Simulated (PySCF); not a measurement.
## How methods differ on the ionisation energy of Fr⁷²⁺

Fr⁷²⁺ [Ne] 3s2 3p3 [3p1/2^2 3p3/2^1, M_J = 3/2] → Fr⁷³⁺ [Ne] 3s2 3p2 [3p1/2^2, M_J = 0], as a difference of total energies. Computed with PySCF 2.14 in an uncontracted even-tempered set (17 s from 27 bohr⁻², ratio 2.4; 15 p from 35 bohr⁻², ratio 2.4; 4 d from 120 bohr⁻², ratio 2.6; 4 f from 180 bohr⁻², ratio 2.6), with the two-component X2C-1e Hamiltonian. Correlated levels: 1s2 frozen; the 50 highest virtual spinors dropped. "Screened" scales the spin-orbit matrix elements by Boettger's factors to mimic the two-electron term; Breit and QED terms are absent.

```tsv
method	ionisation energy (eV)
GHF (spin-free)	9200.7
GMP2 (spin-free)	9201.3
GHF (screened spin-orbit)	8958.6
GMP2 (screened spin-orbit)	8959.3
```

Breit and QED terms and the two-electron picture change are absent.

The spin-free rows relax to the high-spin LS determinant and lack the spin-orbit shift.

The labels give the starting determinants; with spin-orbit coupling the two ends relaxed to ⟨J²⟩ = 3.75, ⟨L²⟩ = 2.67, ⟨S²⟩ = 1.50 and ⟨J²⟩ = 0.00, ⟨L²⟩ = 1.37, ⟨S²⟩ = 1.37.

For comparison: 8950 ± 70 eV (theoretical estimate listed by NIST; NIST Atomic Spectra Database, ionization energies).
